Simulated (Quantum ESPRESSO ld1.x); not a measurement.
Problem. Coulomb parameter of the 3d shell of the cobalt ion Co2+ in the model configuration [Ar] 3d6 4s1, as a second difference U = [E(n + 0.25) + E(n - 0.25) - 2 E(n)] / (0.25)^2 with all orbitals relaxed. "Bare": the charge of the atom changes with n. "Screened": the 4s shell takes up the change at fixed total charge, which measures U(3d,3d) + U(4s,4s) - 2 U(3d,4s). Method: scalar-relativistic Kohn-Sham, PBEsol, spin-unpolarised, spherical densities, point nucleus; computed with ld1.x of Quantum ESPRESSO 7.5. Estimate both.

Solution. U(bare) = 18.030 eV, U(screened by 4s) = 4.467 eV, against the Slater integral F0(3d,3d) = 26.316 eV with frozen orbitals.

Cost: 5 timed runs behind this needed 0.65 to 0.86 s of wall time each (median 0.69 s), on one thread (processor not recorded).
